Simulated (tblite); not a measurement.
C2H10O2SSi2.
Numbering: `[CH3:1][S:2][SiH2:3][CH2:4][SiH:5]([OH:6])[OH:7]` (hydrogens: H8, H9, H10 on C1; H11, H12 on Si3; H13, H14 on C4; H15 on Si5; H16 on O6; H17 on O7)

Computed with GFN2-xTB (tblite), gas phase: L-BFGS steps from a force-field or distance-geometry start until the largest atomic force falls under 0.01 eV/Å.

Step 71: E = -662.0796 eV
```
atom  x, y, z in Å  |  force x, y, z in eV/Å
C1      3.3349    0.6137    0.4383    0.006  -0.001   0.008
S2      2.0281   -0.4566    1.1138   -0.018   0.012  -0.020
Si3     0.7373   -0.4995   -0.5962    0.004  -0.007  -0.017
C4     -0.9199   -1.2088   -0.0640   -0.004   0.004   0.010
Si5    -2.1631    0.1326    0.4390   -0.015  -0.007  -0.001
O6     -3.6023   -0.5866    0.6184   -0.008  -0.024   0.006
O7     -2.3671    1.2198   -0.7634   -0.003   0.000   0.004
H8      4.1687    0.5697    1.1306    0.005   0.023  -0.004
H9      2.9633    1.6316    0.3617    0.025  -0.021   0.004
H10     3.6392    0.2489   -0.5373    0.021  -0.006   0.014
H11     0.6574    0.8941   -1.0600    0.013   0.018  -0.020
H12     1.4115   -1.2590   -1.6520    0.006  -0.021   0.002
H13    -1.3363   -1.7866   -0.8869    0.004   0.007  -0.005
H14    -0.7763   -1.9017    0.7608   -0.011  -0.007   0.015
H15    -1.7721    0.8250    1.6647   -0.005  -0.003  -0.005
H16    -4.3990   -0.0905    0.4535   -0.003   0.004   0.004
H17    -1.6114    1.6657   -1.1318   -0.019   0.030   0.006
```

Step 72: E = -662.0800 eV
```
atom  x, y, z in Å  |  force x, y, z in eV/Å
C1      3.3370    0.6143    0.4397   -0.006  -0.010   0.001
S2      2.0308   -0.4621    1.1086   -0.001   0.017  -0.013
Si3     0.7380   -0.5029   -0.5993   -0.008   0.005  -0.037
C4     -0.9206   -1.2075   -0.0633    0.007  -0.007   0.013
Si5    -2.1632    0.1352    0.4385   -0.018  -0.016   0.010
O6     -3.6004   -0.5886    0.6147   -0.016  -0.023   0.013
O7     -2.3720    1.2236   -0.7620    0.012  -0.003   0.006
H8      4.1681    0.5719    1.1348    0.005   0.026   0.006
H9      2.9609    1.6305    0.3630    0.030  -0.021   0.005
H10     3.6481    0.2524   -0.5350    0.011  -0.008   0.013
H11     0.6604    0.8908   -1.0656    0.011   0.010  -0.011
H12     1.4098   -1.2620   -1.6570    0.003  -0.025   0.005
H13    -1.3394   -1.7892   -0.8827    0.011   0.019   0.001
H14    -0.7764   -1.8977    0.7645   -0.012   0.003   0.004
H15    -1.7740    0.8267    1.6662   -0.007  -0.008  -0.018
H16    -4.3981   -0.0927    0.4535   -0.005   0.003   0.004
H17    -1.6160    1.6693   -1.1296   -0.017   0.039  -0.002
```

Step 73: E = -662.0805 eV
```
atom  x, y, z in Å  |  force x, y, z in eV/Å
C1      3.3396    0.6142    0.4407   -0.014  -0.006   0.000
S2      2.0312   -0.4630    1.1054    0.017   0.021  -0.002
Si3     0.7383   -0.5054   -0.6017   -0.019   0.016  -0.047
C4     -0.9215   -1.2069   -0.0629    0.016  -0.014   0.012
Si5    -2.1638    0.1366    0.4381   -0.016  -0.023   0.016
O6     -3.5995   -0.5911    0.6118   -0.019  -0.019   0.017
O7     -2.3768    1.2268   -0.7600    0.015  -0.010   0.009
H8      4.1687    0.5734    1.1379    0.003   0.023   0.017
H9      2.9627    1.6301    0.3626    0.028  -0.020   0.004
H10     3.6557    0.2534   -0.5325    0.003  -0.015   0.004
H11     0.6620    0.8879   -1.0712    0.008   0.003  -0.006
H12     1.4114   -1.2645   -1.6586   -0.001  -0.030   0.006
H13    -1.3418   -1.7907   -0.8806    0.016   0.026   0.004
H14    -0.7781   -1.8960    0.7665   -0.010   0.014  -0.006
H15    -1.7755    0.8270    1.6672   -0.009  -0.011  -0.025
H16    -4.3974   -0.0944    0.4542   -0.009   0.000   0.005
H17    -1.6223    1.6745   -1.1277   -0.009   0.045  -0.007
```

Step 74: E = -662.0813 eV
```
atom  x, y, z in Å  |  force x, y, z in eV/Å
C1      3.3443    0.6136    0.4415   -0.011  -0.017  -0.011
S2      2.0293   -0.4576    1.1046    0.038   0.023   0.010
Si3     0.7385   -0.5075   -0.6035   -0.029   0.028  -0.048
C4     -0.9229   -1.2070   -0.0632    0.025  -0.016   0.001
Si5    -2.1656    0.1369    0.4370   -0.009  -0.027   0.019
O6     -3.5990   -0.5961    0.6083   -0.021  -0.004   0.017
O7     -2.3851    1.2307   -0.7567    0.009  -0.024   0.013
H8      4.1713    0.5750    1.1412   -0.002   0.012   0.030
H9      2.9703    1.6295    0.3590    0.018  -0.001  -0.002
H10     3.6657    0.2498   -0.5291   -0.012  -0.019   0.008
H11     0.6625    0.8841   -1.0804    0.003  -0.007   0.001
H12     1.4179   -1.2676   -1.6554   -0.009  -0.038   0.004
H13    -1.3435   -1.7910   -0.8809    0.020   0.032   0.007
H14    -0.7830   -1.8966    0.7671    0.000   0.030  -0.019
H15    -1.7768    0.8261    1.6667   -0.012  -0.013  -0.026
H16    -4.3960   -0.0962    0.4564   -0.015  -0.009   0.008
H17    -1.6349    1.6858   -1.1235    0.006   0.049  -0.011
```

**Question.** Estimate the geometry and energy of step 75. (The exact step hangs on the optimiser's Hessian estimate; all steps are aligned on step 74, rigid shifts and turns removed.)

**Answer.** E = -662.0822 eV, largest force 0.051 eV/Å
```
atom  x, y, z in Å  |  force x, y, z in eV/Å
C1      3.3492    0.6120    0.4412   -0.005  -0.011  -0.012
S2      2.0246   -0.4446    1.1091    0.045   0.021   0.012
Si3     0.7383   -0.5068   -0.6028   -0.021   0.028  -0.032
C4     -0.9239   -1.2084   -0.0645    0.026  -0.006  -0.013
Si5    -2.1678    0.1346    0.4354    0.000  -0.022   0.013
O6     -3.5999   -0.6015    0.6069   -0.017   0.010   0.013
O7     -2.3933    1.2323   -0.7538    0.003  -0.032   0.009
H8      4.1753    0.5756    1.1422   -0.009  -0.004   0.036
H9      2.9825    1.6296    0.3518    0.009   0.011  -0.012
H10     3.6716    0.2402   -0.5263   -0.021  -0.021   0.011
H11     0.6617    0.8817   -1.0887   -0.003  -0.010   0.004
H12     1.4281   -1.2694   -1.6460   -0.016  -0.043   0.001
H13    -1.3423   -1.7893   -0.8855    0.016   0.028   0.004
H14    -0.7897   -1.9011    0.7643    0.016   0.041  -0.025
H15    -1.7770    0.8240    1.6638   -0.011  -0.010  -0.013
H16    -4.3949   -0.0970    0.4596   -0.024  -0.018   0.009
H17    -1.6495    1.7000   -1.1175    0.012   0.040  -0.005
```

The energy changes by -0.0008 eV. The first-order estimate −F·Δx gives -0.0012 eV and the mean of the old and new forces, exact on a quadratic surface, -0.0008 eV. The step makes an angle of 78° with the force vector and moves no atom by more than 0.021 Å.

What follows is the cost of the whole relaxation. On Intel Xeon at 2.50 GHz, one thread, no GPU, shared host with 64 logical CPUs at a one-minute load of 25, this took 11 s wall, 7.4 s CPU.
